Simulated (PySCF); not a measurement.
**Two-component Hartree-Fock for U⁶⁴⁺ (uranium, charge +64)**

Start: [Ar] 3d10. Calculated with PySCF 2.14 in an even-tempered Gaussian basis (15 s from 21 bohr⁻², ratio 2.8; 13 p from 28 bohr⁻², ratio 2.8; 8 d from 28 bohr⁻², ratio 2.8; 3 f from 100 bohr⁻², ratio 3): generalised Hartree-Fock with the X2C-1e Hamiltonian and a Gaussian nucleus; one run each with spin-orbit coupling (SO) switched off, then screened by Boettger's factors.

```csv
spinor shell,electrons,"ε, spin-free (eV)","ε, screened SO (eV)",weight of nominal j (screened SO),"rms radius, screened SO (bohr)"
1s1/2,2,-120459.4,-120386.1,1.000,0.0153
2s1/2,2,-25946.8,-25925.1,1.000,0.0618
2p1/2,2,-22302.7,-25145.4,1.000,0.0517
2p3/2,4,-22302.7,-21294.7,1.000,0.0612
3s1/2,2,-9397.0,-9391.1,1.000,0.155
3p1/2,2,-8355.2,-9048.5,1.000,0.147
3p3/2,4,-8355.2,-8102.7,1.000,0.165
3d3/2,4,-7478.0,-7593.8,1.000,0.142
```

Task: Where does 3d5/2 lie, and what is the 3d spin-orbit splitting (screened SO)?

Result: At -7400.0 eV, 193.85 eV above 3d3/2.

```csv
quantity,spin-free,screened SO
E (hartree),-24310.11215,-24390.58704
M_J,0,0
⟨J²⟩,0.000,0.000
⟨L²⟩,0.000,0.170
⟨S²⟩,0.000,0.170
```

Breit and QED terms are absent; they matter most for the inner s and p1/2 levels.

Densities and radii are taken from the X2C orbitals without a picture-change correction, which distorts them close to the nucleus.

Without spin-orbit coupling the j labels of p, d and f shells carry no meaning; the spin-free column gives the mean over the occupied spinors of each nl shell.
